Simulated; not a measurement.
`NC(=S)[SiH2][SiH3]` + CH₃NH₂ → `CN[SiH3]` + `NC([SiH3])=S` at 700 K and 1 bar (cleavage of the Si–Si bond).

Gas-phase electronic energies from the program, PBE0-D4/def2-TZVP geometries. CCSD(T)/CBS adds triple-zeta CCSD(T) − MP2 to the extrapolated MP2 energy (def2 sets, frozen cores). One conformer a species, not always the lowest.

| species | CCSD(T)/CBS energy (Eh) | H − E (kJ/mol) | S (J/(mol·K)) |
| --- | --- | --- | --- |
| `NC(=S)[SiH2][SiH3]` | -1072.88529 | 294.4 | 525.9 |
| CH₃NH₂ | -95.75281 | 207.6 | 296.6 |
| `CN[SiH3]` | -386.04948 | 271.2 | 396.1 |
| `NC([SiH3])=S` | -782.60237 | 222.9 | 423.1 |

H − E and S are ideal-gas, rigid-rotor, harmonic terms from PBE0-D4/def2-TZVP, for one conformer and one mirror image of each species. 1 Eh = 2625.50 kJ/mol, R = 8.31446 J/(mol·K).

By hand: ΔE, ΔH, ΔS and ΔG.

ΔE = (-386.04948) + (-782.60237) − (-1072.88529) − (-95.75281) = -0.01375 Eh = -36.1 kJ/mol. Δ(H − E) = 271.2 + 222.9 − 294.4 − 207.6 = -7.9, so ΔH = -44.0 kJ/mol. ΔS = 396.1 + 423.1 − 525.9 − 296.6 = -3.3 J/(mol·K). ΔG = -44.0 − 700 × (-3.3)/1000 = -41.7 kJ/mol.

By hand: the equilibrium constant, and the temperature at which ΔG would vanish if ΔH and ΔS stayed fixed.

log₁₀ K = −ΔG/(RT ln 10) = 3.1. ΔG = 0 at ΔH/ΔS = 13333 K, far beyond where these terms or the molecules hold.

The number of gas molecules stays the same, so ΔS is small and ΔH decides. A doubt of 5 kJ/mol in ΔE shifts log₁₀ K by 0.4 here. Other conformers and mirror images would add mixing entropy, several J/(mol·K) or more a flexible species. Modes under 60 cm⁻¹, often nearly free rotors, make the harmonic entropy too high. These are equilibria of isolated gas molecules and say nothing of rates. Largest T1 diagnostic: 0.018 (customary marks: 0.02 for closed shells, 0.045 for open ones).

Wall times of runs on species here (7 to 12 atoms): PBE0-D4/def2-TZVP relaxation (4 runs), 4.4 to 67 s each; PBE0-D4/def2-TZVP vibrational analysis (4 runs), 25 s to 3.4 min each. They ran on 2 to 4 threads of Arm Neoverse V1 (where recorded). Some hosts were shared, so the times are rough. The program was a development build.
